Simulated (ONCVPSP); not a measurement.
**Cutoff test, uranium, ONCV**

* Element: uranium (U)
* Generator: ONCVPSP 4.0.1
* Type: optimised norm-conserving Vanderbilt (ONCV)
* Functional: PBE
* Relativity: scalar-relativistic
* Frozen core: [Xe] 4f14 5d10
* Valence charge: 14
* Reference configuration: 5f3 6s2 6p6 6d1 7s1 7p1
* Partial waves: 6s+7s: rc 2.50 bohr, ncon 5, nbas 10, qcut 3.8 1/bohr, 2 projectors; 6p+7p: rc 2.70 bohr, ncon 5, nbas 10, qcut 6.2 1/bohr, 2 projectors; 6d: rc 2.90 bohr, ncon 4, nbas 8, qcut 3.9 1/bohr, 1 projector; 5f: rc 1.70 bohr, ncon 3, nbas 8, qcut 10.4 1/bohr, local
* Local potential: the f channel
* Core correction: Teter function, fcfact 5, rcfact 1.5

Problem. For each optimised wave give the share of its norm inside rc, the residual kinetic energy above qcut (Ha) and the cutoffs (Ha) for errors of 10, 1, 0.1 and 0.01 mHa per electron.

Solution.

| wave | norm inside rc | residual KE | 10 mHa | 1 mHa | 0.1 mHa | 0.01 mHa |
| --- | --- | --- | --- | --- | --- | --- |
| 6s | 0.972 | 6.4e-04 | 3.0 | 6.9 | 38.9 | 48.6 |
| 7s | 0.105 | 6.0e-04 | 2.4 | 6.7 | 18.7 | 52.6 |
| 6p | 0.918 | 9.3e-08 | 8.0 | 11.5 | 14.1 | 16.0 |
| 7p | 0.037 | 2.2e-08 | 2.6 | 8.5 | 12.2 | 14.8 |
| 6d | 0.508 | 9.3e-07 | 3.4 | 4.8 | 5.8 | 6.8 |
| 5f | 0.708 | 2.4e-07 | 32.7 | 39.0 | 44.2 | 48.2 |

The occupied waves need 39 Ha and 44 Ha for 1 and 0.1 mHa. Note: ghosts flagged at negative energy: s at -106.6 eV, p at -6.1 eV; GHOST(+) flagged for d at 2.23 eV. A true bound ghost makes a file unfit for plane-wave use.

The ONCVPSP run behind this took 4.3 s on one thread (processor not recorded).
